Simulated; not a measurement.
Reactions of CH5F3Si2, SMILES `C[SiH](F)[SiH](F)F`.

Gas-phase electronic energies from the program, PBE0-D4/def2-TZVP geometries. CCSD(T)/CBS adds triple-zeta CCSD(T) − MP2 to the extrapolated MP2 energy (def2 sets, frozen cores). This one scheme is used for every species. Open shells (•) are unrestricted, without spin–orbit coupling. Each species was taken in one conformer, which may not be the lowest.

(1) Order these by ΔE at CCSD(T)/CBS, lowest first. (An estimate is asked.)
A. `C[SiH](F)[SiH](F)F` → `[CH3]`• + `F[SiH][SiH](F)F`•
B. `C[SiH](F)[SiH](F)F` + `O[SiH2]O` → `C[SiH](F)O[SiH2]O` + `F[SiH2]F`
C. `C[SiH](F)[SiH](F)F` + `BO` → `BO[SiH](C)F` + `F[SiH2]F`
D. `C[SiH](F)[SiH](F)F` → `[CH2]` (triplet) + `F[SiH2][SiH](F)F`
E. `C[SiH](F)[SiH](F)F` → `C[SiH](F)F` + `F[SiH]`
F. `C[SiH](F)[SiH](F)F` → `C[SiH]F`• + `F[SiH]F`•
G. `C[SiH](F)[SiH](F)F` + `N[SiH3]` → `F[SiH](F)N[SiH3]` + `C[SiH2]F`
H. `C[SiH](F)[SiH](F)F` + `N[SiH2]F` → `C[SiH](F)N[SiH2]F` + `F[SiH2]F`

Largest T1 diagnostic: 0.015, for `F[SiH]`.

Results:

(1) B (-161.1 kJ/mol), C (-134.8 kJ/mol), G (-114.6 kJ/mol), H (-105.0 kJ/mol), E (+170.9 kJ/mol), F (+345.0 kJ/mol), A (+397.2 kJ/mol), D (+487.2 kJ/mol).

Wall times of runs on species here: PBE0-D4/def2-TZVP vibrational analysis (15 runs), 1.9 s to 2.1 min each. They ran on 2 to 4 threads of various AMD EPYC and Arm Neoverse processors (where recorded), plus one NVIDIA H100 GPU for one of the runs. Some shared hosts and GPUs; development build.
